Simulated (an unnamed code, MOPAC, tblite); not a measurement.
## How methods differ on CH3GeNO (Ge(NCO)H3)

The species is CH3GeNO (7 atoms), meant as a singlet with charge 0. SMILES: `[H][Ge]([H])([H])[N]=C=O`. The shape comes from GFN2-xTB, which is rough for such elements, and wasn't checked as a minimum.

Quantity: the dipole moment, in D. The values are calculated.

```csv
level,kind,program,value (D)
MNDO,semi-empirical,MOPAC,2.62
PM7,semi-empirical,MOPAC,5.35
GFN1-xTB,semi-empirical,tblite,3.08
IPEA1-xTB,semi-empirical,tblite,2.00
HF/STO-3G,Hartree–Fock,unnamed code,3.29
HF/3-21G,Hartree–Fock,unnamed code,3.41
HF/pcseg-1,Hartree–Fock,unnamed code,3.44
HF/def2-SVP,Hartree–Fock,unnamed code,3.27
HF/aug-cc-pVDZ,Hartree–Fock,unnamed code,3.36
HF/pcseg-2,Hartree–Fock,unnamed code,3.33
```

All-electron rows without a relativistic Hamiltonian named are non-relativistic. The values span 2.00 to 5.35 D. Magnitudes only. Sets without polarisation functions give poor dipoles.

The unnamed code was a development build.
